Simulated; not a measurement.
All-electron atom: U VII in [Hg] 5f1 6p5 (not the ground configuration).

Method: scalar-relativistic Kohn-Sham, PBE, spin-polarised, spherical densities, finite nucleus; open shells are filled with parallel spins first (spin-orbit coupling, left out, can overturn this in heavy ions); Fermi nuclear charge, rms radius 5.8571 fm; computed with a radial shooting solver on a logarithmic mesh with Libxc functionals.

Energy parts (Ry):
part                        energy
total                  -55908.4958
kinetic                 65660.3079
electron-nucleus      -140987.4463
Hartree                 20356.8848
exchange-correlation     -938.2422

Orbitals (lengths in bohr, moments of r in powers of bohr):
orbital,occ.,eigenvalue (Ry),<1/r>,<r>
1s up,1,-8525.236,122.5,0.01366
1s down,1,-8525.233,122.5,0.01366
2s up,1,-1598.569,28.89,0.05733
2s down,1,-1598.567,28.89,0.05733
2p up,3,-1330.037,24.15,0.05340
2p down,3,-1330.034,24.15,0.05340
3s up,1,-407.6701,10.65,0.1479
3s down,1,-407.6595,10.65,0.1479
3p up,3,-333.0717,9.319,0.1521
3p down,3,-333.0605,9.319,0.1521
3d up,5,-268.0920,8.647,0.1383
3d down,5,-268.0829,8.647,0.1383
4s up,1,-107.8544,4.650,0.3203
4s down,1,-107.8453,4.650,0.3203
4p up,3,-83.46415,4.093,0.3449
4p down,3,-83.45574,4.093,0.3449
4d up,5,-58.83670,3.698,0.3579
4d down,5,-58.82749,3.698,0.3579
4f up,7,-32.74123,3.354,0.3544
4f down,7,-32.72878,3.354,0.3544
5s up,1,-28.05711,2.098,0.6663
5s down,1,-28.01949,2.099,0.6660
5p up,3,-20.49479,1.814,0.7487
5p down,3,-20.44789,1.816,0.7480
5d up,5,-12.48099,1.513,0.8737
5d down,5,-12.41922,1.516,0.8719
6s up,1,-8.33742,0.9425,1.403
6s down,1,-8.22683,0.9433,1.403
6p up,3,-6.27841,0.7917,1.641
6p down,2,-6.17075,0.7890,1.646
5f up,1,-5.14547,1.048,1.230
5f down,0,-5.05449,1.053,1.227

The highest occupied level is 5f up at -70.008 eV. Summed over all electrons, <r^2> = 39.55 bohr^2, which gives a Langevin (diamagnetic) susceptibility term of -31.3 x 10^-6 cm^3/mol. The density falls to 0.001 e/bohr^3 at r = 3.18 bohr.

The calculation behind this took 0.39 s on one thread (processor not recorded).
